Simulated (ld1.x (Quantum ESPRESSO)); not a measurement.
Building the TM potential for Pb (PBE, scalar-relativistic).

```json
{"Element": "lead (Pb)", "Generator": "ld1.x (Quantum ESPRESSO) 7.5", "Type": "norm-conserving Troullier–Martins (Kleinman–Bylander form)", "Functional": "PBE", "Relativity": "scalar-relativistic", "Frozen core": "[Kr] 4d10 4f14", "Valence charge": "22", "Reference configuration": "5s2 5p6 5d10 6s2 6p1.5 (charge +0.5)", "Partial waves": "5s (bound): rc 0.95 bohr; 5d (bound): rc 1.80 bohr; 5p (bound): rc 1.50 bohr", "Local potential": "the p channel", "Core correction": "a·sin(br)/r model core inside 0.45 bohr"}
```

Occupied shells without a wave of their own: 6p, 6s. They enter only through the test configuration that unscreens the potential, and ld1.x also counts them in the model core charge.

All-electron outer shells of the reference configuration (PBE, scalar-relativistic, ld1.x):

| shell | level (eV) | outermost node (bohr) | outermost maximum (bohr) |
| --- | --- | --- | --- |
| 4d | -405.74 | 0.19 | 0.39 |
| 5s | -147.81 | 0.45 | 0.79 |
| 4f | -136.54 | – | 0.35 |
| 5p | -89.48 | 0.49 | 0.88 |
| 5d | -24.81 | 0.52 | 1.07 |
| 6s | -15.47 | 1.01 | 1.95 |
| 6p | -6.53 | 1.18 | 2.57 |

Q: Does the generator finish with these settings?

A: No. ld1.x (Quantum ESPRESSO) 7.5 stopped with "run_pseudo: Errors in PS-KS equation": the pseudo-atom solver did not find the valence states with the expected number of nodes, which is the usual sign of a ghost state. Before that it printed "Warning: n=2, l=0 expected 1 nodes, found 2".

The run behind this lasted 1.4 s of wall time on one thread (processor not recorded).
